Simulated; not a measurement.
A made-up structure of C$_{2}$H$_{2}$BO (charge -1), singlet:

```xyz
6
angstrom
O 1.6606 -0.6296 0.8952
B -0.7607 -0.4497 0.4525
C 0.6448 0.2133 0.3994
C -0.0187 0.1570 -0.7719
H 1.6317 0.6129 0.6690
H 0.2422 0.4950 -1.7838
```

It is relaxed with PBE-D4/def2-SVPD and then PBE0-D4/def2-TZVPD. Atoms count as bonded within 1.22 times the sum of their covalent radii (H–H: 0.88 Å). The end point is not checked to be a true minimum.

Does its bonding change? (A judgement: the text doesn't fix the answer.)

The calculation gives: Yes. Formed: C4–H5; broken: C3–C4, C3–H5.

Where it ends: The first stage lowers the energy by 5.51 eV in 26 steps. It ends as C₂H₂BO ([CH2][B][C][O]), total charge -1:
```xyz
6
angstrom
O 0.8803 -0.9946 2.5916
B 0.4377 -0.0439 0.2160
C 0.7340 -0.5474 1.4869
C 0.4449 0.5054 -1.1034
H 1.3568 0.8016 -1.6299
H -0.4538 0.6777 -1.7006
```

Labels in which every atom is bracketed show which atoms are joined, not bond orders.

For scale, one of the runs: PBE0-D4/def2-TZVPD relaxation, 169 basis functions, launched by `dft run in.yaml --threads 2 --pin off --events-out ev --progress --plain --max-ram 4352MiB`. Hardware: 2 CPU threads of an Arm Neoverse V2, shared host. Wall time about 43 s.
